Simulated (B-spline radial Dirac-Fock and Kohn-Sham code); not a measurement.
Two-hole binding energies of Bk⁴⁺

System: the Bk⁴⁺ ion in the configuration [Rn] 5f7, inside a Watson sphere of charge -4 and radius 2.2 Å (a model of the Madelung potential; inside it an electron's potential energy is raised by 26.2 eV).

Input file task.json (cfg lists n, l and occupation; rrms is the nuclear radius in fm):

```json
{"items": [{
  "Z": 97,
  "q": 4,
  "cfg": [[1, 0, 2], [2, 0, 2], [2, 1, 6], [3, 0, 2], [3, 1, 6], [3, 2, 10], [4, 0, 2], [4, 1, 6], [4, 2, 10], [4, 3, 14], [5, 0, 2], [5, 1, 6], [5, 2, 10], [5, 3, 7], [6, 0, 2], [6, 1, 6]],
  "A": 247,
  "rrms": 5.8153,
  "watson": [-4, 2.2],
  "do": ["binding", "quiet", "double"]
}]}
```

Run with: `python xray_run.py task.json out`

These are calculated numbers from a B-spline atomic structure program; the model is Dirac-Fock energy differences between relaxed states, corrected for Breit and QED terms. U is the two-hole binding energy less the two single-hole energies, the effective repulsion of the holes after relaxation. Each two-hole energy is an average over J within one jj subconfiguration.

```tsv
holes	E(a) (eV)	E(b) (eV)	E(ab) (eV)	U (eV)
1s⁻¹ 2p1/2⁻¹	131577.2	24398.8	156678.5	702.5
1s⁻¹ 2p3/2⁻¹	131577.2	19462.9	151521.9	481.8
1s⁻¹ 3p1/2⁻¹	131577.2	6176.6	?	?
2s⁻²	25294.8	25294.8	50944.6	355.0
2p3/2⁻²	19462.9	19462.9	39260.7	334.9
2s⁻¹ 3p3/2⁻¹	25294.8	5014.1	30441.4	132.5
2p1/2⁻¹ 3d5/2⁻¹	24398.8	4158.5	28703.0	145.7
2p3/2⁻¹ 3p1/2⁻¹	19462.9	6176.6	25794.5	155.0
2p3/2⁻¹ 3d3/2⁻¹	19462.9	4384.1	23999.4	152.4
3p3/2⁻²	5014.1	5014.1	10121.3	93.1
3d5/2⁻²	4158.5	4158.5	8424.8	107.8
4d3/2⁻²	988.3	988.3	2018.6	42.0
4d5/2⁻²	931.7	931.7	1904.5	41.1
5d3/2⁻¹ 5d5/2⁻¹	161.8	150.0	333.5	21.6
```

Problem. Give the missing two-hole energy and U.

Solution. E(ab) = 137967.9 eV and U = 214.1 eV.
